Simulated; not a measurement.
A set of 12 reactions (substitution), with CCSD(T)/CBS values in kJ/mol:

```json
{"reaction": "`NC(O)(F)CO` + `O[SiH3]` → `NC(O)(F)O[SiH3]` + CH₃OH", "ΔE": "22.7"}
{"reaction": "`CCC[AsH2]` + CH₃SH → `CCCSC` + `[AsH3]`", "ΔE": "9.5"}
{"reaction": "`C=C(CC)C(C)C` + `SC1O[SiH2]1` → `CSC1O[SiH2]1` + `C=C(C)C(C)C`", "ΔE": "-4.8"}
{"reaction": "`C=C=C(S)Br` + HI → `C=C=C(S)I` + HBr", "ΔE": "-18.7"}
{"reaction": "`N=C[SiH2][GeH2][F]` + H₂S → `N=CS` + `[F][GeH2][SiH3]`", "ΔE": "7.1"}
{"reaction": "`ClC[CH2][GeH3]` + H–F → `F[CH2][GeH3]` + `CCl`", "ΔE": "79.5"}
{"reaction": "`FC(Cl)CBr` + H–F → `FC(F)Cl` + `CBr`", "ΔE": "32.7"}
{"reaction": "`Cc1cccc(C)c1C#N` + `OC(F)[SiH3]` → `N#COC(F)[SiH3]` + `Cc1cccc(C)c1`", "ΔE": "107.8"}
{"reaction": "`S[SiH2][CH2][GeH3]` + NH₃ → `NC[SiH2]S` + GeH₄", "ΔE": "92.0"}
{"reaction": "`C#COCC` + `BN[SiH3]` → `BN([SiH3])CC` + `C#CO`", "ΔE": "-0.4"}
{"reaction": "`FC[S][InH2]` + `[SiH3][SeH]` → `FC[Se][SiH3]` + `[SH][InH2]`", "ΔE": "-3.2"}
{"reaction": "`C=CCC1CO1` + `CC(=O)O` → `C=COC(C)=O` + `CC1CO1`", "ΔE": "33.5"}
```

Gas-phase electronic energies from the program, PBE0-D4/def2-TZVP geometries. CCSD(T)/CBS is the MP2 limit (def2-TZVPP, def2-QZVPP) plus CCSD(T) − MP2 in def2-TZVPP, frozen cores. This one scheme is used for every species. DFT in def2-TZVPP. B3LYP here is the variant with VWN-RPA as its local correlation; programs differ in this. def2 core potentials past Kr. For As, Br, Ge, I, In, Se outer-core shells are correlated without core-valence functions, which leaves a few kJ/mol of doubt a bond. Scalar relativity is left out up to krypton. One conformer a species, not always the lowest.

(1) Give the mean, mean absolute and largest difference (level minus CCSD(T)/CBS, kJ/mol) for: PBE-D4, r2SCAN-D4, PBE0-D4, B3LYP-D4, ωB97X-V, ωB97M-V, PBE, r2SCAN, MP2/def2-TZVPP, CCSD/def2-TZVPP, HF/def2-QZVPP, MP2/def2-QZVPP, HF/CBS(def2), MP2/CBS(def2). (Estimate.)

The largest T1 diagnostic in the set is 0.015, for `SC1O[SiH2]1` (customary mark 0.02).

CCSD(T)/CBS is a level of theory with its own doubt, and the functionals carry their triple-zeta basis error, so these figures describe this set and don't rank the functionals.

## Answers

(1) The calculation gave: 
```json
{"level": "PBE-D4", "mean": "-6.6", "mean absolute": "7.6", "largest": "-17.1"}
{"level": "r2SCAN-D4", "mean": "-6.2", "mean absolute": "8.1", "largest": "-20.5"}
{"level": "PBE0-D4", "mean": "-4.8", "mean absolute": "5.7", "largest": "-14.0"}
{"level": "B3LYP-D4", "mean": "-6.3", "mean absolute": "7.9", "largest": "-20.2"}
{"level": "ωB97X-V", "mean": "-5.6", "mean absolute": "7.6", "largest": "-19.0"}
{"level": "ωB97M-V", "mean": "-4.1", "mean absolute": "5.6", "largest": "-16.3"}
{"level": "PBE", "mean": "-8.2", "mean absolute": "10.4", "largest": "-23.9"}
{"level": "r2SCAN", "mean": "-6.7", "mean absolute": "8.9", "largest": "-22.2"}
{"level": "MP2/def2-TZVPP", "mean": "1.7", "mean absolute": "3.3", "largest": "9.0"}
{"level": "CCSD/def2-TZVPP", "mean": "-1.5", "mean absolute": "4.3", "largest": "-9.6"}
{"level": "HF/def2-QZVPP", "mean": "-8.8", "mean absolute": "14.6", "largest": "-34.5"}
{"level": "MP2/def2-QZVPP", "mean": "2.2", "mean absolute": "4.3", "largest": "11.2"}
{"level": "HF/CBS(def2)", "mean": "-8.9", "mean absolute": "14.6", "largest": "-34.6"}
{"level": "MP2/CBS(def2)", "mean": "2.8", "mean absolute": "5.2", "largest": "13.2"}
```

Wall-clock times of runs on species here (2 to 21 atoms): PBE-D4/def2-TZVPP single point (47 runs), 0.2 to 16 s each on 2 to 4 threads, plus one NVIDIA H100 GPU for 4 of the runs; r2SCAN-D4/def2-TZVPP single point (47 runs), 0.45 to 15 s each on 2 to 4 threads, plus one NVIDIA H100 GPU for 4 of the runs; B97M-V/def2-TZVPP single point (41 runs), 0.45 to 22 s each on 2 to 4 threads, plus one NVIDIA H100 GPU for 4 of the runs; CCSD(T)/def2-QZVPP single point (13 runs), 0.75 s to 2.5 min each on 2 to 4 threads, plus one NVIDIA H100 GPU for 2 of the runs; PBE0-D4/def2-TZVP relaxation (47 runs), 0.6 s to 2.7 min each on 2 to 4 threads, plus one NVIDIA H100 GPU for 4 of the runs; PBE0-D4/def2-TZVP vibrational analysis (37 runs), 1.2 s to 7.2 min each on 2 to 4 threads. They ran on various AMD EPYC, Arm Neoverse and Intel Xeon processors (where recorded). Some hosts and some GPUs were shared, and the program was a development build.
